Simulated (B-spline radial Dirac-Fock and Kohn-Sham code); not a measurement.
Kohn-Sham estimates against Dirac-Fock for the levels of Es⁺

System: the Es⁺ ion, [Rn] 5f11 7s1.

The density-functional columns are spherical, spin-unpolarised Dirac-Kohn-Sham results without Breit or QED terms: −ε is minus the orbital energy of the initial state and ΔSCF the difference of two total energies. The reference in the last column comes from relaxed Dirac-Fock hole states (ΔSCF) with Breit and QED corrections and a finite nucleus. All numbers are from a radial B-spline solver, in eV; a selection of levels is shown. For the 1s level of heavy atoms much of the gap between ΔSCF and the reference is the Breit and QED part, -956.0 eV here; for other levels the error of the functional can be larger.

```csv
level,LDA −ε,LDA ΔSCF,PBE −ε,PBE ΔSCF,Dirac-Fock
K,138494.7,139366.3,138593.6,139469.0,138404.2
L1,26622.1,26790.1,26639.0,26806.6,26803.8
L2,25783.3,26007.4,25792.1,26016.1,25876.0
L3,20240.1,20403.9,20243.2,20406.7,20394.4
M1,6878.0,6927.1,6882.5,6931.4,7000.1
M2,6484.6,6538.6,6486.7,6540.5,6578.2
M3,5183.2,5227.4,5183.7,5227.8,5280.9
M4,4558.7,4613.1,4558.4,4612.8,4630.6
M5,4306.4,4357.7,4306.1,4357.3,4382.3
N1,1827.7,1848.1,1829.8,1850.1,1900.2
N2,1644.5,1665.1,1645.5,1666.0,1705.0
N3,1292.6,1310.6,1293.4,1311.3,1351.5
N4,1001.5,1019.8,1001.5,1019.8,1044.7
N5,938.6,956.3,938.7,956.3,981.6
O1,423.1,432.9,422.8,432.5,450.5
O2,347.6,357.1,347.0,356.5,369.0
O3,256.7,265.4,256.7,265.4,280.1
O4,145.7,154.0,145.6,153.8,159.0
O5,132.3,140.3,132.2,140.2,145.6
"O6,7",11.36,18.02,11.10,17.77,14.47
P2,42.35,48.45,41.96,48.05,47.01
P3,28.50,34.04,28.21,33.72,32.59
Q1,9.76,12.73,9.45,12.47,11.38
```

Question: Order the estimates of the K (1s) level by their distance from the Dirac-Fock value, nearest first.
A. PBE −ε
B. LDA ΔSCF
C. PBE ΔSCF
D. LDA −ε

Answer: D (90.5 eV), A (189.4 eV), B (962.1 eV), C (1064.8 eV).

An eigenvalue near the reference for a deep level is a cancellation of errors: it lacks relaxation, carries self-interaction and omits Breit and QED terms.

For the outermost level NIST gives 12.2 ± 0.4 eV (semi-empirical); the differences from it are LDA −ε -2.44, LDA ΔSCF +0.53, PBE −ε -2.75, PBE ΔSCF +0.27, Dirac-Fock -0.82 eV.

Values without a named source are computed, but for edge energies of neutral atoms, which are taken from tables.
